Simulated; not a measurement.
The structure below was handed to an optimiser as a first guess. CH7Si2 (intended: SMILES [SiH3][CH][SiH3]), torsions set: Si1-C2-Si3-H8 = 120 deg, H4-Si1-C2-Si3 = -60 deg.

```xyz
10

Si     1.0803     0.4403     1.2183
C     -0.4989    -0.1304     0.4164
Si    -0.8815    -0.3749    -1.3876
H      2.1622    -0.4901     0.8808
H      1.4428     1.7764     0.7234
H      0.9198     0.5062     2.6712
H     -1.3066    -0.3774     1.0975
H     -1.2519    -1.7766    -1.6247
H      0.3090    -0.0777    -2.1993
H     -1.9751     0.5043    -1.7959
```
Charge 0, spin multiplicity 2.

Describe the outcome of relaxing it with PBE0/def2-TZVP, unrestricted.

After 8 energy evaluations the energy has fallen by 3.85 kJ/mol and the intended bonds are there. The end point (Cs): first-order saddle, 56i cm⁻¹. The set torsions now read 121, -60°. The lowest imaginary mode moves mainly H6, H4, H5, H7.
Followed downhill from there, the structure relaxes by a further 0.99 kJ/mol and now the bonds are those of the previous point (now against before: another conformation, H–Si–C–Si torsions 0/1/120/121° against 1/59/60/120/121/179°). The end point (C2v): minimum. The set torsions now read 121, -121°.

Final geometry:
Bond lengths (Å): Si1–C2 1.846, Si1–H4 1.490, Si1–H5 1.486, Si1–H6 1.490, C2–Si3 1.846, C2–H7 1.091, Si3–H8 1.490, Si3–H9 1.486, Si3–H10 1.491; angles (°): C2–Si1–H4 110.4, C2–Si1–H5 110.6, C2–Si1–H6 110.4, H4–Si1–H5 108.9, H4–Si1–H6 107.5, H5–Si1–H6 108.9, Si1–C2–Si3 127.9, Si1–C2–H7 116.1, Si3–C2–H7 116.1, C2–Si3–H8 110.4, C2–Si3–H9 110.6, C2–Si3–H10 110.4, H8–Si3–H9 108.9, H8–Si3–H10 107.5, H9–Si3–H10 108.9.

At the end point <S²> = 0.75. Bonds are judged by distance (1.2 times the sum of covalent radii, 1.32 for bridging hydrogen, 1.5 where pieces are held stiffly; atoms across a flat four-ring of two O, N, S or halogen bridges, and doubly bridged s-block atoms, are not joined).
